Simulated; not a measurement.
Effect of the nuclear size on neutral lawrencium, [Rn] 5f14 7s2 7p1. Method: Dirac Kohn-Sham, PBE, spin-unpolarised, spherical densities, finite nucleus; open shells fill j = l - 1/2 first; Fermi nuclear charge, rms radius 5.95 fm; computed with a radial shooting solver on a logarithmic mesh with Libxc functionals. The rms radius is varied about that value; shifts are against it.

rms radius (fm)  total energy shift (eV)  density at nucleus (e/bohr^3)  1s1/2 shift (meV)  2s1/2 shift (meV)  5p1/2 shift (meV)  6s1/2 shift (meV)  6p1/2 shift (meV)  7s1/2 shift (meV)  7p1/2 shift (meV)
5.2745                              -231                      1.721e+07             -85800             -16400              -31.9              -58.5              -1.26              -3.73               1.22
5.3578                              -203                      1.701e+07             -75300             -14400              -28.0              -51.3              -1.11              -3.27               1.07
5.9465                                 0                      1.574e+07              0.000              0.000              0.000              0.000              0.000              0.000              0.000
6.4936                               193                      1.474e+07              71800              13700               26.8               48.9               1.08               3.11              -1.02
6.6839                               261                      1.442e+07              97100              18500               36.3               66.1               1.47               4.20              -1.37

Slopes of the eigenvalues against <r^2> in GHz/fm^2, as finite differences over the two radii next to the reference (eigenvalue slopes, not the field-shift constants of lines): 1s1/2 2640000, 2s1/2 504000, 5p1/2 984, 6s1/2 1800, 6p1/2 39.3, 7s1/2 115, 7p1/2 -37.4.

Timing: 5 timed runs behind this took 0.19 s of wall time each, on one thread (processor not recorded).
